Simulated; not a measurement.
Results of a calculation; reference values are marked as such.
Re, 75 electrons, occupied as [Xe] 4f14 5d5 6s1 7s1 (not the ground configuration). Level of theory: Dirac Kohn-Sham, PBE, spin-unpolarised, spherical densities, point nucleus; open shells fill j = l - 1/2 first (a radial shooting solver on a logarithmic mesh with Libxc functionals).

Normalised radial functions P(r) = r R(r) (large component), r in bohr:

```
   r/bohr * 5p3/2, o 4f7/2 (the largest magnitude, 1.31, reaches the edge; | marks zero, & curves that meet)
 0.004236                             &
 0.005927                             o*
 0.008294                             o*
  0.01161                             o *
  0.01624                             o  *
  0.02273                             o   *
   0.0318                             o    *
   0.0445                             o    *
  0.06227                             |o *
  0.08714                            *|  o
   0.1219                       *     |     o
    0.172                      *      |           o
   0.2407                             |*                  o
   0.3368                             |         *               o
   0.4713                             |       *                  o
   0.6595                      *      |                     o
   0.9229         *                   |             o
    1.291         *                   |      o
    1.807                  *          | o
    2.529                         *   |o
    3.539                            *o
    4.952                             &
    6.929                             &
    9.697                             &
    13.57                             &
    18.99                             &
    26.57                             &
```

5p3/2: eigenvalue -47.798 eV, 3 radial nodes at r = 0.0801, 0.231, 0.572 bohr, <r> = 1.24 bohr, 90 % of the charge inside 1.81 bohr. 4f7/2: eigenvalue -44.757 eV, 0 radial nodes, <r> = 0.585 bohr, 90 % of the charge inside 0.963 bohr.

The calculation behind this took 0.26 s on one thread (processor not recorded).
